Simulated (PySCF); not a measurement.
Isomers of C5H7NO2, mass 113.048 u with the commonest isotopes. The calculation used PBE0/pcSseg-1 in PySCF (dipole) on a GFN2-xTB geometry, gas phase. One conformer each, none proved a minimum here; rigid rotors.

Task: Order these by rotational constant C, largest first.
A. `[NH2:1][C:2](=[O:3])[C:4](=[O:5])[CH:6]1[CH2:7][CH2:8]1` with H–N1–C2–O3 0° and 180°, N1–C2–C4–O5 0°, C2–C4–C6–C7 147°
B. `[CH3:1][O:2][C@@:3]1([C:4]#[N:5])[CH2:6][CH2:7][O:8]1` with C1–O2–C3–C4 63°
C. `[CH3:1][NH:2][c:3]1[cH:4][cH:5][c:6]([OH:7])[o:8]1` with C1–N2–C3–C4 24°, C5–C6–O7–H 178°

Result: B (1517 MHz), A (1166 MHz), C (1092 MHz).

Task: Order these by out-of-plane moment Σ m c² = (Ia + Ib − Ic)/2, smallest first.
A. `[CH3:1][NH:2][c:3]1[cH:4][cH:5][c:6]([OH:7])[o:8]1` with C1–N2–C3–C4 24°, C5–C6–O7–H 178°
B. `[CH3:1][O:2][C@@:3]1([C:4]#[N:5])[CH2:6][CH2:7][O:8]1` with C1–O2–C3–C4 63°
C. `[NH2:1][C:2](=[O:3])[C:4](=[O:5])[CH:6]1[CH2:7][CH2:8]1` with H–N1–C2–O3 0° and 180°, N1–C2–C4–O5 0°, C2–C4–C6–C7 147°

Result: A (2.78 u·Å²), C (19.50 u·Å²), B (44.60 u·Å²).

Task: Order these by rotational constant A, smallest first.
A. `[CH3:1][NH:2][c:3]1[cH:4][cH:5][c:6]([OH:7])[o:8]1` with C1–N2–C3–C4 24°, C5–C6–O7–H 178°
B. `[NH2:1][C:2](=[O:3])[C:4](=[O:5])[CH:6]1[CH2:7][CH2:8]1` with H–N1–C2–O3 0° and 180°, N1–C2–C4–O5 0°, C2–C4–C6–C7 147°
C. `[CH3:1][O:2][C@@:3]1([C:4]#[N:5])[CH2:6][CH2:7][O:8]1` with C1–O2–C3–C4 63°

Result: C (2693 MHz), B (4346 MHz), A (6274 MHz).

```
           SMILES  point group  Ia (u·Å²)  Ib (u·Å²)  Ic (u·Å²)      κ  μa (D)  μb (D)  μc (D)
CO[C@@]1(C#N)CCO1           C1     187.66     234.72     333.18   0.08    2.31    2.14    0.90
 NC(=O)C(=O)C1CC1           Cs     116.30     355.99     433.28  -0.84    0.14    0.99    0.00
     CNc1ccc(O)o1           C1      80.55     387.85     462.82  -0.92    1.93    1.57    0.76
```

Time and hardware: 3 timed runs behind this (PBE0/pcSseg-1 NMR shielding; inputs of 15 atoms) took 22 to 35 s of wall time each, on one thread of Arm Neoverse V1 or Intel Xeon Platinum 8375C (where recorded). Some hosts were shared with other jobs.
